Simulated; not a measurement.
Trial structure: [AuH2]−, start shape: bent 90.

```xyz
3

Au     0.0000     0.0000    -0.7890
H      1.1835     0.0000     0.3945
H     -1.1835     0.0000     0.3945
```
Charge -1, spin multiplicity 1.

Calculation: CCSD(T)/def2-TZVPD with def2 ECPs, restricted, no frozen orbitals as run.

After 6 energy evaluations the energy has fallen by 53.8 kcal/mol and the intended bonds are there, in a shape that is linear. The end point (D∞h): minimum.

Final distances Au1–H2 1.652 Å, Au1–H3 1.652 Å; angles at Au1 180°.

Frozen orbitals beyond the core potentials: 0. Spin–orbit coupling is left out, which matters for heavy atoms. Bonds are judged by distance (1.2 times the sum of covalent radii, 1.32 for bridging hydrogen, 1.5 where pieces are held stiffly; atoms across a flat four-ring of two O, N, S or halogen bridges, and doubly bridged s-block atoms, are not joined).
